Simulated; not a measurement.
`CC#CB(S)Cl` + CH₃OH → `COB(S)Cl` + `C#CC`  (ligand exchange at a B–C bond)

Calculated with an electronic-structure code (gas phase, PBE0-D4/def2-TZVP geometries, no zero-point term in ΔE). CBS: MP2 limit from def2 TZ/QZ plus the TZ coupled-cluster correction, frozen cores. This one scheme is used for every species. DFT in def2-TZVPP. Each species was taken in one conformer, which may not be the lowest.

`CC#CB(S)Cl`:

Cartesian coordinates in Å:
```
C 0.394 -2.270 -0.427
C 0.083 -0.883 -0.168
C -0.184 0.277 0.045
B -0.503 1.720 0.312
S 0.851 2.848 0.635
Cl -2.173 2.276 0.305
H -0.349 -2.927 0.032
H 0.393 -2.463 -1.503
H 1.379 -2.533 -0.037
H 0.108 3.954 0.805
```

CH₃OH:

```xyz
6

C    -0.252    0.213    0.135
O     1.055   -0.238   -0.141
H    -0.158    1.122    0.729
H    -0.831   -0.515    0.716
H    -0.810    0.459   -0.777
H     0.996   -1.040   -0.663
```

`COB(S)Cl`:

Cartesian coordinates in Å:
```
C 0.256 0.746 1.173
O -0.200 0.454 -0.138
B -0.065 -0.748 -0.717
S -0.671 -1.046 -2.390
Cl 0.707 -2.108 0.113
H 1.337 0.608 1.247
H 0.007 1.787 1.374
H -0.235 0.104 1.907
H -1.135 0.202 -2.568
```

`C#CC`:

```xyz
7

C     0.368    0.651    1.527
C     0.108    0.192    0.449
C    -0.205   -0.364   -0.852
H     0.598    1.059    2.482
H    -1.147    0.040   -1.231
H     0.579   -0.127   -1.576
H    -0.300   -1.451   -0.799
```

CCSD(T)/CBS gives -76.9 kJ/mol.

(1) Another level gave -86.5 kJ/mol. Which?
A. PBE/def2-TZVPP
B. r2SCAN/def2-TZVPP
C. SCS-MP2/def2-TZVPP
D. HF/def2-TZVPP

Largest T1 diagnostic among the species: 0.013.

Answers

(1) D. HF/def2-TZVPP -86.5, PBE -63.0, SCS-MP2/def2-TZVPP -75.8, r2SCAN -71.2 kJ/mol.

From PBE to PBE0 (25 % exact exchange), in def2-TZVPP and without D4, ΔE moves by −5.0 kJ/mol. In def2-TZVPP, CCSD(T) changes the Hartree–Fock value by +8.8 kJ/mol (the triples alone add +2.3 kJ/mol) and MP2 changes it by +13.0 kJ/mol.

CCSD(T)/CBS has its own doubt, a few kJ/mol and more with outer-core shells, so smaller differences from it don't rank the levels.

Wall-clock times of runs on species here (6 to 10 atoms): PBE0-D4/def2-TZVPP single point (4 runs), 0.75 to 3.5 s each on 2 to 4 threads; CCSD(T)/def2-TZVPP single point (4 runs), 3.9 s to 3 min each on 2 to 4 threads, plus one NVIDIA H100 GPU for one of the runs; PBE0-D4/def2-TZVP vibrational analysis (2 runs), 21 to 29 s each on 2 to 4 threads; PBE0-D4/def2-TZVP relaxation (4 runs), 4.9 to 79 s each on 2 to 4 threads, plus one NVIDIA H100 GPU for one of the runs. They ran on AMD EPYC 7R13 or Arm Neoverse V1 (where recorded). Some hosts and some GPUs were shared, so the times are rough. The program was a development build.
